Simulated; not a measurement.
```yaml
crystal:
  periodic: [false, false, false]
  atoms:
    - {symbol: O, position_ang: [-0.803194, 0.555844, -3.838424]}
    - {symbol: C, position_ang: [-0.866827, 0.483826, -2.640155]}
    - {symbol: N, position_ang: [-0.934873, 0.413983, -1.477557]}
    - {symbol: Ga, position_ang: [0.088114, 0.033255, -0.011575]}
    - {symbol: N, position_ang: [-0.734411, 0.084343, 1.645244]}
    - {symbol: C, position_ang: [-1.822384, 0.253362, 2.177962]}
    - {symbol: O, position_ang: [-2.828571, 0.553504, 2.759313]}
    - {symbol: N, position_ang: [1.758052, -0.493751, -0.162632]}
    - {symbol: C, position_ang: [2.716461, -0.753253, 0.544494]}
    - {symbol: O, position_ang: [3.648000, -1.130332, 1.059278]}
basis:
  gaussian: {orbitals: cc-pVTZ-DK, final_grid: {core_spheres: 1, valence_spheres: 1, degree: 3}}
hamiltonian: {xc: {name: wB97M-V}}
output: {forces: true}
```

```sh
$ dft run in.yaml --threads 2 --pin off --events-out ev --progress --plain --max-ram 32768MiB --backend cuda --devices 0, --max-vram 18GiB
```

Output, abridged:

```
Functional definition: wB97M-V
  name "wB97M-V"
  cite "Mardirossian & Head-Gordon, J. Chem. Phys. 144, 214110 (2016) doi:10.1063/1.4952647"
  cite "Becke, J. Chem. Phys. 107, 8554 (1997) doi:10.1063/1.475007"
  cite "Vydrov & Van Voorhis, J. Chem. Phys. 133, 244103 (2010) doi:10.1063/1.3521275"
  # Of w^i u^j: cxij and so on, Table III.
  parameter omega = 0.3/bohr
  parameter cx = 0.15
  parameter cx01 = 1.007
  parameter cx10 = 0.259
  parameter css00 = 0.443
  parameter css04 = -1.437
  parameter css10 = -4.535
  parameter css20 = -3.390
  parameter css43 = 4.278
  parameter cos00 = 1.000
  parameter cos10 = 1.358
  parameter cos20 = 2.924
  parameter cos21 = -8.812
  parameter cos60 = -1.390
  parameter cos61 = 9.142
  parameter b = 6.0
  parameter c = 0.01
  gx(w, u) = 1 - cx + cx01*u + cx10*w
  gss(w, u) = css00 + css04*u^4 + css10*w + css20*w^2 + css43*w^4*u^3
  gos(w, u) = cos00 + cos10*w + (cos20 + cos21*u)*w^2 + (cos60 + cos61*u)*w^6
  exchange = spin_sum(e_x_unif_sr(omega)*gx(b97_w, b97_u_x)) + cx*exact_x_sr(omega) + exact_x_lr(omega)
  correlation = spin_sum(e_c_pw_mod_same_spin*gss(b97_w, b97_u_same))
      + integral(e_c_pw_mod_opposite_spin*gos(b97_w_opposite, b97_u_opposite)) + vv10(b, c)
1921 factors; their error is unknown
358 factors; integrals over basis functions are off by at most 1.0e-5 eV
mean field evaluation 1: about -66613.1044 eV, gradient 8.4e1 eV
mean field evaluation 2: about -66612.8332 eV, gradient 8.9e1 eV
mean field evaluation 4: about -66624.6076 eV, gradient 4.9e0 eV
mean field evaluation 16: about -66737.6355 eV, gradient 7.8e1 eV
mean field evaluation 32: about -66742.6276 eV, gradient 3.9e1 eV
a density is far from that of the atoms, so the factors are made again for it
2349 factors; integrals over basis functions are off by at most 3.5e-4 eV
358 factors; integrals over basis functions are off by at most 1.0e-5 eV
mean field -66745.29128719 eV, -2452.8442132211 hartree, gradient 4.2e-5 eV, S^2 0.000000; 0 other end points of the search recorded, 0 dependent functions left out
the calculation of the forces begins
reference -66745.29150182 eV, -2452.8442211084 hartree; 47, 47 occupied and 266, 266 virtual orbitals, 2349 factors
Total energy: -66745.29150182 eV, -2452.8442211084 hartree
Relativity: scalar
Atom 0 at    -0.803194     0.555844    -3.838424 Å, force   -34.474364     7.868669    45.793237 eV/Å
Atom 1 at    -0.866827     0.483826    -2.640155 Å, force    -2.039983     2.360996   -26.546445 eV/Å
Atom 2 at    -0.934873     0.413983    -1.477557 Å, force    36.710010   -11.002533   -18.196628 eV/Å
Atom 3 at     0.088114     0.033255    -0.011575 Å, force    13.407117    -7.549415     9.308943 eV/Å
Atom 4 at    -0.734411     0.084343     1.645244 Å, force   -20.210964   -18.280341    55.769255 eV/Å
Atom 5 at    -1.822384     0.253362     2.177962 Å, force     2.245044    32.153210    -5.079355 eV/Å
Atom 6 at    -2.828571     0.553504     2.759313 Å, force    23.176441   -14.447177   -56.582334 eV/Å
Atom 7 at     1.758052    -0.493751    -0.162632 Å, force    41.193613    -3.589390    45.333132 eV/Å
Atom 8 at     2.716461    -0.753253     0.544494 Å, force     5.554347   -22.094299   -16.474074 eV/Å
Atom 9 at     3.648000    -1.130332     1.059278 Å, force   -65.561262    34.580280   -33.325731 eV/Å
Dipole moment:    -0.009459     0.011321     0.326428 e Å
```

(1) What is wrong with this run?

## Answers

(1) The integration grid is far too coarse. The calculation finished and met its thresholds. The result belongs to that input, not to the molecule as meant.
